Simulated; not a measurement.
`C#C[BH][ZnH]` + CH₃OH → `CO[BH][ZnH]` + acetylene at 500 K and 1 bar (ligand exchange at a B–C bond).

Computed with an electronic-structure code on PBE0-D4/def2-TZVP structures; ΔE is electronic, products minus reactants. CCSD(T)/CBS adds triple-zeta CCSD(T) − MP2 to the extrapolated MP2 energy (def2 sets, frozen cores). This one scheme is used for every species. Scalar relativity is left out up to krypton. Each species was taken in one conformer, which may not be the lowest.

| species | CCSD(T)/CBS energy (Eh) | H − E (kJ/mol) | S (J/(mol·K)) |
| --- | --- | --- | --- |
| `C#C[BH][ZnH]` | -1880.97729 | 133.7 | 366.3 |
| CH₃OH | -115.61712 | 157.0 | 265.4 |
| `CO[BH][ZnH]` | -1919.39909 | 200.4 | 378.3 |
| `C#C` | -77.22717 | 90.7 | 225.3 |

H − E and S are ideal-gas, rigid-rotor, harmonic terms from PBE0-D4/def2-TZVP, for one conformer and one mirror image of each species. 1 Eh = 2625.50 kJ/mol, R = 8.31446 J/(mol·K).

Question: By hand: ΔE, ΔH, ΔS and ΔG.

Answer: ΔE = (-1919.39909) + (-77.22717) − (-1880.97729) − (-115.61712) = -0.03185 Eh = -83.6 kJ/mol. Δ(H − E) = 200.4 + 90.7 − 133.7 − 157.0 = 0.4, so ΔH = -83.2 kJ/mol. ΔS = 378.3 + 225.3 − 366.3 − 265.4 = -28.1 J/(mol·K). ΔG = -83.2 − 500 × (-28.1)/1000 = -69.2 kJ/mol.

Question: By hand: the equilibrium constant, and the temperature at which ΔG would vanish if ΔH and ΔS stayed fixed.

Answer: log₁₀ K = −ΔG/(RT ln 10) = 7.2. ΔG = 0 at ΔH/ΔS = 2961 K, far beyond where these terms or the molecules hold.

ΔH outweighs TΔS. A doubt of 5 kJ/mol in ΔE shifts log₁₀ K by 0.5 here. Other conformers and mirror images would add mixing entropy, several J/(mol·K) or more a flexible species. These are equilibria of isolated gas molecules and say nothing of rates. Largest T1 diagnostic: 0.016 (customary marks: 0.02 for closed shells, 0.045 for open ones).

Wall times of runs on species here (4 to 9 atoms): PBE0-D4/def2-TZVP relaxation (4 runs), 2.4 to 38 s each; PBE0-D4/def2-TZVP vibrational analysis (4 runs), 6 s to 1.8 min each. They ran on 2 to 4 threads of Arm Neoverse V2 (where recorded). Some hosts were shared, and the program was a development build.
